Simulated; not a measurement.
`[SiH3][GaH][CH]=S` + `BS` → `B[S][GaH][SiH3]` + `C=S` at 500 K and 1 bar (ligand exchange at a Ga–C bond).

Calculated with an electronic-structure code (gas phase, PBE0-D4/def2-TZVP geometries, no zero-point term in ΔE). CCSD(T)/CBS adds triple-zeta CCSD(T) − MP2 to the extrapolated MP2 energy (def2 sets, frozen cores). This one scheme is used for every species. For Ga outer-core shells are correlated without core-valence functions, which leaves a few kJ/mol of doubt a bond. Scalar relativity is left out up to krypton. One conformer a species, not always the lowest. Close contacts that the SMILES don't draw, and that count in the energies: S···Ga 2.59 Å in `[SiH3][GaH][CH]=S`.

```json
{"species": "`[SiH3][GaH][CH]=S`", "CCSD(T)/CBS energy (Eh)": "-2651.80881", "H − E (kJ/mol)": "171.4", "S (J/(mol·K))": "433.3"}
{"species": "`BS`", "CCSD(T)/CBS energy (Eh)": "-424.38198", "H − E (kJ/mol)": "102.0", "S (J/(mol·K))": "273.9"}
{"species": "`B[S][GaH][SiH3]`", "CCSD(T)/CBS energy (Eh)": "-2639.22992", "H − E (kJ/mol)": "194.5", "S (J/(mol·K))": "447.0"}
{"species": "`C=S`", "CCSD(T)/CBS energy (Eh)": "-436.98974", "H − E (kJ/mol)": "83.9", "S (J/(mol·K))": "252.6"}
```

H − E and S are ideal-gas, rigid-rotor, harmonic terms from PBE0-D4/def2-TZVP, for one conformer and one mirror image of each species. 1 Eh = 2625.50 kJ/mol, R = 8.31446 J/(mol·K).

Task: By hand: ΔE, ΔH, ΔS and ΔG.

Result: ΔE = (-2639.22992) + (-436.98974) − (-2651.80881) − (-424.38198) = -0.02887 Eh = -75.8 kJ/mol. Δ(H − E) = 194.5 + 83.9 − 171.4 − 102.0 = 5.0, so ΔH = -70.8 kJ/mol. ΔS = 447.0 + 252.6 − 433.3 − 273.9 = -7.6 J/(mol·K). ΔG = -70.8 − 500 × (-7.6)/1000 = -67.0 kJ/mol.

Task: By hand: the equilibrium constant, and the temperature at which ΔG would vanish if ΔH and ΔS stayed fixed.

Result: log₁₀ K = −ΔG/(RT ln 10) = 7.0. ΔG = 0 at ΔH/ΔS = 9316 K, far beyond where these terms or the molecules hold.

The number of gas molecules stays the same, so ΔS is small and ΔH decides. A doubt of 5 kJ/mol in ΔE shifts log₁₀ K by 0.5 here. Other conformers and mirror images would add mixing entropy, several J/(mol·K) or more a flexible species. Modes under 60 cm⁻¹, often nearly free rotors, make the harmonic entropy too high. These are equilibria of isolated gas molecules and say nothing of rates. Largest T1 diagnostic: 0.018 (customary marks: 0.02 for closed shells, 0.045 for open ones).

Wall times of runs on species here (4 to 10 atoms): PBE0-D4/def2-TZVP relaxation (4 runs), 3.9 to 69 s each on 2 to 4 threads, plus one NVIDIA H100 GPU for one of the runs; PBE0-D4/def2-TZVP vibrational analysis (4 runs), 8 s to 2.1 min each on 2 to 4 threads, plus one NVIDIA H100 GPU for one of the runs. They ran on various AMD EPYC, Arm Neoverse and Intel Xeon processors. The hosts and some GPUs were shared with other jobs. The program was a development build.
